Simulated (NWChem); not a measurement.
System: C2H2O3; SMILES O1COC1=O

Parts of the log:

```
             Northwest Computational Chemistry Package (NWChem) 7.3.0
             --------------------------------------------------------

 C2V symmetry detected

                             Geometry "geometry" -> ""
                             -------------------------

 Output coordinates in angstroms (scale by  1.889725989 to convert to a.u.)

  No.       Tag          Charge          X              Y              Z
 ---- ---------------- ---------- -------------- -------------- --------------
    1 O                    8.0000     0.00000000     0.00000000     1.74814689
    2 C                    6.0000     0.00000000     0.00000000     0.57324489
    3 O                    8.0000     0.00000000    -1.00893000    -0.34336911
    4 C                    6.0000     0.00000000     0.00000000    -1.33834311
    5 O                    8.0000     0.00000000     1.00893000    -0.34336911
    6 H                    1.0000    -0.91505400     0.00000000    -1.95034011
    7 H                    1.0000     0.91505400     0.00000000    -1.95034011

 Effective nuclear repulsion energy (a.u.)     177.5700896481

      Symmetry information
      --------------------

 Group name             C2v
 Group number             16
 Group order               4
 No. of unique centers     5

  pbe96 is a nonlocal functional; adding pw91lda local functional.

                                 NWChem DFT Module
                                 -----------------

 Summary of "ao basis" -> "ao basis" (spherical)
 ------------------------------------------------------------------------------
       Tag                 Description            Shells   Functions and Types
 ---------------- ------------------------------  ------  ---------------------
 O                          6-31+g*                  8       18   4s3p1d
 C                          6-31+g*                  8       18   4s3p1d
 H                          6-31+g*                  2        2   2s

      Symmetry analysis of basis
      --------------------------

        a1         42
        a2          8
        b1         19
        b2         25

            General Information
            -------------------
          SCF calculation type: DFT
          Wavefunction type:  closed shell.
          No. of atoms     :     7
          No. of electrons :    38
           Alpha electrons :    19
            Beta electrons :    19
          Charge           :     0
          Spin multiplicity:     1
          Use of symmetry is: off; symmetry adaption is: on
          Maximum number of iterations: 150
          AO basis - number of functions:    94
                     number of shells:    44
          Convergence on energy requested:  1.00D-06
          Convergence on density requested:  1.00D-05
          Convergence on gradient requested:  5.00D-04

              XC Information
              --------------
          PerdewBurkeErnzerhof Exchange Functional  1.000
            Perdew 1991 LDA Correlation Functional  1.000 local
           PerdewBurkeErnz. Correlation Functional  1.000 non-local

             Grid Information
             ----------------
          Grid used for XC integration:  medium
          Radial quadrature: Mura-Knowles
          Angular quadrature: Lebedev.
          Tag              B.-S. Rad. Rad. Pts. Rad. Cut. Ang. Pts.
          ---              ---------- --------- --------- ---------
          O                   0.60       49          12.0       434
          C                   0.70       49          11.0       434
          H                   0.35       45          11.0       434
          Grid pruning is: on
          Number of quadrature shells:   335
          Spatial weights used:  Erf1

      Superposition of Atomic Density Guess
      -------------------------------------

 Sum of atomic energies:        -300.59367333

      Non-variational initial energy
      ------------------------------

 Total energy =    -303.124784
 1-e energy   =    -763.634628
 2-e energy   =     282.939754
 HOMO         =      -0.366721
 LUMO         =       0.061975

      Symmetry analysis of molecular orbitals - initial
      -------------------------------------------------

  Numbering of irreducible representations:

     1 a1          2 a2          3 b1          4 b2

  Orbital symmetries:

     1 a1          2 a1          3 b2          4 a1          5 a1
     6 a1          7 a1          8 b2          9 a1         10 a1
    11 b2         12 b1         13 a1         14 b1         15 a1
    16 b2         17 a2         18 b2         19 b1         20 a1
    21 b2         22 a1         23 b1         24 b1         25 b2
    26 a1         27 b1         28 a1         29 b2

 !! scf_movecs_sym_adapt:   15 vectors were symmetry contaminated

  Symmetry fudging

   convergence    iter        energy       DeltaE   RMS-Dens  Diis-err
 ---------------- ----- ----------------- --------- --------- ---------
 d= 0,ls=0.0,diis     1   -302.5497996518 -4.80D+02  2.93D-02  1.88D+00

 !! scf_movecs_sym_adapt:   13 vectors were symmetry contaminated

  Symmetry fudging
 d= 0,ls=0.0,diis     2   -301.5841233169  9.66D-01  2.26D-02  1.19D+01

 !! scf_movecs_sym_adapt:   15 vectors were symmetry contaminated

  Symmetry fudging
 d= 0,ls=0.0,diis     3   -302.7008305670 -1.12D+00  6.17D-03  5.78D-01

 !! scf_movecs_sym_adapt:   15 vectors were symmetry contaminated

  Symmetry fudging
 d= 0,ls=0.0,diis     4   -302.7466065732 -4.58D-02  1.95D-03  1.41D-01

 !! scf_movecs_sym_adapt:    7 vectors were symmetry contaminated

  Symmetry fudging
 d= 0,ls=0.0,diis     5   -302.7592707842 -1.27D-02  5.76D-04  6.45D-03

 !! scf_movecs_sym_adapt:    2 vectors were symmetry contaminated

  Symmetry fudging
  Resetting Diis
 d= 0,ls=0.0,diis     6   -302.7599182816 -6.47D-04  1.17D-04  1.67D-04
 d= 0,ls=0.0,diis     7   -302.7599352974 -1.70D-05  9.26D-05  2.21D-05
 d= 0,ls=0.0,diis     8   -302.7599294308  5.87D-06  6.12D-05  7.13D-05

 !! scf_movecs_sym_adapt:    2 vectors were symmetry contaminated

  Symmetry fudging
 d= 0,ls=0.0,diis     9   -302.7599376869 -8.26D-06  1.15D-05  4.24D-06

 !! scf_movecs_sym_adapt:    2 vectors were symmetry contaminated

  Symmetry fudging
 d= 0,ls=0.0,diis    10   -302.7599380783 -3.91D-07  1.64D-06  4.83D-08

         Total DFT energy =     -302.759938078263
      One electron energy =     -765.191867520106
           Coulomb energy =      321.887661559481
    Exchange-Corr. energy =      -37.025821765778
 Nuclear repulsion energy =      177.570089648140

 Numeric. integr. density =       37.999996042632

[...]

                                NWChem TDDFT Module
                                -------------------

            General Information
            -------------------
           No. of orbitals :     188
            Alpha orbitals :      94
             Beta orbitals :      94
        Alpha frozen cores :       0
         Beta frozen cores :       0
     Alpha frozen virtuals :       0
      Beta frozen virtuals :       0
         Spin multiplicity :       1
    Number of AO functions :      94
        Use of symmetry is : off
      Symmetry adaption is : on
         Schwarz screening :  0.10D-07

              XC Information
              --------------
   PerdewBurkeErnzerhof Exchange Functional   1.00
     Perdew 1991 LDA Correlation Functional   1.00 local
    PerdewBurkeErnz. Correlation Functional   1.00 non-local

             TDDFT Information
             -----------------
          Calculation type : TDDFT
         Wavefunction type : Restricted singlets & triplets
          No. of electrons :      38
           Alpha electrons :      19
            Beta electrons :      19
              No. of roots :       6
          Max subspacesize :    5200
            Max iterations :     100
               Target root :       1
           Target symmetry : none
      Symmetry restriction : off
                 Algorithm : Optimal
        Davidson threshold :  0.10D-03

    6 smallest eigenvalue differences (eV)
--------------------------------------------------------
  No. Spin  Occ  Vir  Irrep   E(Occ)    E(Vir)   E(Diff)
--------------------------------------------------------
    1    1   19   20 a1       -0.287    -0.021     7.237
    2    1   18   20 a2       -0.287    -0.021     7.237
    3    1   19   21 b1       -0.287    -0.016     7.385
    4    1   18   21 b2       -0.287    -0.016     7.386
    5    1   19   22 a2       -0.287    -0.011     7.515
    6    1   18   22 a1       -0.287    -0.011     7.516
--------------------------------------------------------

  Entering Davidson iterations
  Restricted singlet excited states

  Iter   NTrls   NConv    DeltaV     DeltaE      Time
  ----  ------  ------  ---------  ---------  ---------
    1      6       0     0.52E+00   0.10+100        1.6
    2     12       0     0.44E+00   0.15E-01        1.6
    3     24       0     0.94E-01   0.77E-01        2.5
    4     36       0     0.27E-01   0.98E-02        2.5
    5     48       0     0.91E-02   0.72E-03        2.5
    6     60       0     0.28E-02   0.46E-04        2.5
    7     72       0     0.11E-02   0.24E-05        2.5
    8     84       2     0.75E-03   0.22E-06        2.5
    9     92       3     0.42E-03   0.14E-06        1.9
   10     97       5     0.23E-03   0.33E-07        1.4
   11     99       5     0.13E-03   0.59E-08        1.0
   12    101       6     0.95E-04   0.21E-08        1.0
  ----  ------  ------  ---------  ---------  ---------
  Convergence criterion met

  Ground state a1       -302.759938078263 a.u.

  ----------------------------------------------------------------------------
  Root   1 singlet a2             0.271376113 a.u.                7.3845 eV
  ----------------------------------------------------------------------------
     Transition Moments    X -0.00000   Y  0.00000   Z  0.00000
     Dipole Oscillator Strength                    0.0000000000
     Electric Quadrupole                           0.0000000072
     Magnetic Dipole                               0.0000014768
     Total Oscillator Strength                     0.0000014840

     Occ.   18  b2  ---  Virt.   20  b1  -0.99095 X
     Occ.   19  b1  ---  Virt.   22  b2   0.12994 X
  ----------------------------------------------------------------------------
  Root   2 singlet b2             0.271682914 a.u.                7.3929 eV
  ----------------------------------------------------------------------------
     Transition Moments    X -0.00000   Y  0.31108   Z -0.00000
     Dipole Oscillator Strength                    0.0175274334
     Electric Quadrupole                           0.0000000128
     Magnetic Dipole                               0.0000000346
     Total Oscillator Strength                     0.0175274808

     Occ.   18  b2  ---  Virt.   21  a1  -0.99826 X
  ----------------------------------------------------------------------------
  Root   3 singlet b1             0.272083431 a.u.                7.4038 eV
  ----------------------------------------------------------------------------
     Transition Moments    X -0.29323   Y  0.00000   Z -0.00000
     Dipole Oscillator Strength                    0.0155965117
     Electric Quadrupole                           0.0000001726
     Magnetic Dipole                               0.0000002452
     Total Oscillator Strength                     0.0155969295

     Occ.   19  b1  ---  Virt.   21  a1   0.99963 X
  ----------------------------------------------------------------------------
  Root   4 singlet a2             0.279232304 a.u.                7.5983 eV
  ----------------------------------------------------------------------------
     Transition Moments    X -0.00000   Y -0.00000   Z -0.00000
     Dipole Oscillator Strength                    0.0000000000
     Electric Quadrupole                           0.0000000019
     Magnetic Dipole                               0.0000007286
     Total Oscillator Strength                     0.0000007305

     Occ.   18  b2  ---  Virt.   20  b1   0.12963 X
     Occ.   19  b1  ---  Virt.   22  b2   0.98997 X
  ----------------------------------------------------------------------------
  Root   5 singlet a1             0.279235875 a.u.                7.5984 eV
  ----------------------------------------------------------------------------
     Transition Moments    X  0.00000   Y -0.00000   Z -0.06845
     Dipole Oscillator Strength                    0.0008720977
     Electric Quadrupole                           0.0000000113
     Magnetic Dipole                               0.0000000000
     Total Oscillator Strength                     0.0008721090

     Occ.   18  b2  ---  Virt.   22  b2  -0.90058 X
     Occ.   19  b1  ---  Virt.   20  b1   0.42796 X
  ----------------------------------------------------------------------------
  Root   6 singlet b1             0.294607784 a.u.                8.0167 eV
  ----------------------------------------------------------------------------
     Transition Moments    X -0.01237   Y  0.00000   Z  0.00000
     Dipole Oscillator Strength                    0.0000300313
     Electric Quadrupole                           0.0000002121
     Magnetic Dipole                               0.0000000267
     Total Oscillator Strength                     0.0000302700

     Occ.   17  a2  ---  Virt.   22  b2   0.05791 X
     Occ.   19  b1  ---  Virt.   23  a1  -0.99799 X

              Target root =      1
          Target symmetry = none
      Ground state energy =   -302.759938078263
        Excitation energy =      0.271376113447
     Excited state energy =   -302.488561964816

  stored tddft:energy   -302.48856196481603

    6 smallest eigenvalue differences (eV)
--------------------------------------------------------
  No. Spin  Occ  Vir  Irrep   E(Occ)    E(Vir)   E(Diff)
--------------------------------------------------------
    1    1   19   20 a1       -0.287    -0.021     7.237
    2    1   18   20 a2       -0.287    -0.021     7.237
    3    1   19   21 b1       -0.287    -0.016     7.385
    4    1   18   21 b2       -0.287    -0.016     7.386
    5    1   19   22 a2       -0.287    -0.011     7.515
    6    1   18   22 a1       -0.287    -0.011     7.516
--------------------------------------------------------

  Entering Davidson iterations
  Restricted triplet excited states

  Iter   NTrls   NConv    DeltaV     DeltaE      Time
  ----  ------  ------  ---------  ---------  ---------
    1      6       0     0.74E-01   0.10+100        1.5
    2     12       0     0.28E-01   0.36E-02        1.6
    3     24       0     0.13E-01   0.37E-03        2.4
    4     36       0     0.50E-02   0.11E-03        2.4
    5     48       0     0.20E-02   0.14E-04        2.5
    6     60       0     0.92E-03   0.19E-05        2.5
    7     72       0     0.42E-03   0.44E-06        2.5
    8     84       3     0.17E-03   0.98E-07        2.5
    9     90       6     0.78E-04   0.15E-07        1.6
  ----  ------  ------  ---------  ---------  ---------
  Convergence criterion met

  Ground state a1       -302.759938078263 a.u.

  ----------------------------------------------------------------------------
  Root   1 triplet a1             0.242611885 a.u.                6.6018 eV
  ----------------------------------------------------------------------------
     Transition Moments                    Spin forbidden
     Oscillator Strength                   Spin forbidden

     Occ.   15  b1  ---  Virt.   20  b1  -0.12414 X
     Occ.   18  b2  ---  Virt.   22  b2  -0.07443 X
     Occ.   19  b1  ---  Virt.   20  b1  -0.98837 X
  ----------------------------------------------------------------------------
  Root   2 triplet a2             0.253464510 a.u.                6.8971 eV
  ----------------------------------------------------------------------------
     Transition Moments                    Spin forbidden
     Oscillator Strength                   Spin forbidden

[...]
```

Level: PBE/6-31+G* (spherical d), full TDDFT. Structure relaxed at the PBE0/def2-SVP level.

Which NWChem input produces such a log?

This is not unique; one that fits is the input that was run:
```
start job
memory heap 200 mb stack 900 mb global 1100 mb
geometry units angstroms noautoz
  O      0.000000     0.000000     1.748346
  C      0.000000     0.000000     0.573444
  O      0.000000    -1.008930    -0.343170
  C      0.000000     0.000000    -1.338144
  O      0.000000     1.008930    -0.343170
  H     -0.915054     0.000000    -1.950141
  H      0.915054     0.000000    -1.950141
end
basis spherical
  O library 6-31+g*
  C library 6-31+g*
  H library 6-31+g*
end
dft
  xc xpbe96 cpbe96
  iterations 150
end
tddft
  nroots 6
end
task tddft energy
```
